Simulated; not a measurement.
Species: the radium ion Ra2+. Configuration: [Rn]. All-electron calculation, scalar-relativistic Kohn-Sham, SCAN, spin-polarised, spherical densities, finite nucleus; meta-GGA in the generalised Kohn-Sham scheme; Fermi nuclear charge, rms radius 5.7211 fm. Program: a radial shooting solver on a logarithmic mesh with Libxc functionals.

Normalised radial functions P(r) = r R(r), r in bohr:

| r | 5p |
|---|---|
| 0.001619 | 0.0092 |
| 0.00187 | 0.0116 |
| 0.002176 | 0.0148 |
| 0.002513 | 0.0186 |
| 0.002926 | 0.0236 |
| 0.003379 | 0.0297 |
| 0.003934 | 0.0376 |
| 0.00458 | 0.0475 |
| 0.005289 | 0.0591 |
| 0.006158 | 0.0741 |
| 0.007111 | 0.0913 |
| 0.008279 | 0.1131 |
| 0.009561 | 0.1375 |
| 0.01113 | 0.1673 |
| 0.01285 | 0.1991 |
| 0.01496 | 0.2359 |
| 0.01728 | 0.2723 |
| 0.02012 | 0.3100 |
| 0.02324 | 0.3414 |
| 0.02705 | 0.3649 |
| 0.03149 | 0.3718 |
| 0.03637 | 0.3559 |
| 0.04234 | 0.3081 |
| 0.04889 | 0.2281 |
| 0.05692 | 0.1057 |
| 0.06574 | -0.0413 |
| 0.07653 | -0.2131 |
| 0.08838 | -0.3669 |
| 0.1029 | -0.4844 |
| 0.1188 | -0.5169 |
| 0.1383 | -0.4374 |
| 0.161 | -0.2327 |
| 0.186 | 0.0531 |
| 0.2165 | 0.3835 |
| 0.2501 | 0.6377 |
| 0.2911 | 0.7498 |
| 0.3362 | 0.6485 |
| 0.3914 | 0.3209 |
| 0.452 | -0.1376 |
| 0.5262 | -0.6587 |
| 0.6077 | -1.0591 |
| 0.7075 | -1.2934 |
| 0.817 | -1.3048 |
| 0.9512 | -1.1275 |
| 1.107 | -0.8420 |
| 1.279 | -0.5642 |
| 1.489 | -0.3237 |
| 1.719 | -0.1640 |
| 2.002 | -0.0705 |
| 2.312 | -0.0271 |
| 2.691 | -0.0082 |
| 3.108 | -0.0022 |
| 3.618 | -0.0004 |
| 4.178 | -0.0001 |
| 4.864 | 0.0000 |
| 5.618 | 0.0000 |
| 6.54 | 0.0000 |

5p: eigenvalue -174.94 eV, 3 radial nodes at r = 0.0633, 0.181, 0.434 bohr, <r> = 0.826 bohr, 90 % of the charge inside 1.18 bohr.

Timing: the calculation behind this took 0.29 s of wall time on one thread (processor not recorded).
